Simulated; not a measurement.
Basis sets compared for Al(SeMe2)Et3 (C8H21AlSe). The state is a singlet with charge 0. Geometry PBE-D4/def2-SVP. The program on 4 threads of AMD EPYC on a shared host; times are rough, and most runs start from earlier orbitals.

Cartesian coordinates in Å:
```
Al 0.266 0.443 -0.312
Se -1.031 -1.220 1.283
C 0.461 -1.697 2.462
C -0.989 -2.802 0.128
H 1.363 -1.903 1.858
H 0.183 -2.569 3.082
H 0.640 -0.817 3.107
H 0.014 -2.910 -0.325
H -1.263 -3.699 0.714
H -1.739 -2.627 -0.666
C 1.976 -0.538 -0.689
C 2.806 0.160 -1.785
H 1.775 -1.589 -1.003
H 2.590 -0.618 0.238
H 3.762 -0.360 -2.014
H 2.245 0.231 -2.742
H 3.074 1.201 -1.499
C 0.399 2.000 0.941
C -0.858 2.409 1.727
H 0.748 2.866 0.329
H 1.243 1.810 1.647
H -0.703 3.304 2.371
H -1.711 2.644 1.054
H -1.215 1.598 2.401
C -1.063 0.461 -1.812
C -2.520 0.817 -1.475
H -1.019 -0.526 -2.331
H -0.674 1.180 -2.571
H -3.194 0.807 -2.360
H -2.965 0.115 -0.734
H -2.602 1.828 -1.024
```

The 6-31G sets use Cartesian d functions.

Binding counts from free atoms (Al doublet, Se triplet, C triplet, H doublet) in the same basis, without a counterpoise term.

```json
{"level": "HF/6-31G", "functions": "156", "energy (Eh)": "-2956.4038", "HOMO (eV)": "-9.27", "LUMO (eV)": "3.45", "binding per atom (eV)": "2.80", "wall time": "8.6 s"}
{"level": "PBE-D4/def2-SVP", "functions": "267", "energy (Eh)": "-2959.9527", "HOMO (eV)": "-5.08", "LUMO (eV)": "-1.16", "binding per atom (eV)": "3.95", "wall time": "15 s"}
{"level": "PBE0-D4/def2-SVP", "functions": "267", "energy (Eh)": "-2960.1264", "HOMO (eV)": "-6.34", "LUMO (eV)": "-0.25", "binding per atom (eV)": "3.91", "wall time": "30 s"}
```

Q: Estimate the rows for HF/def2-TZVP, PBE-D4/def2-TZVP, PBE0-D4/def2-TZVP.

A: 
| level | functions | energy (Eh) | HOMO (eV) | LUMO (eV) | binding per atom (eV) | wall time |
| --- | --- | --- | --- | --- | --- | --- |
| HF/def2-TZVP | 459 | -2957.0463 | -9.34 | 2.88 | 2.90 | 57 s |
| PBE-D4/def2-TZVP | 459 | -2960.6790 | -5.17 | -1.33 | 3.92 | 32 s |
| PBE0-D4/def2-TZVP | 459 | -2960.8401 | -6.38 | -0.43 | 3.88 | 63 s |
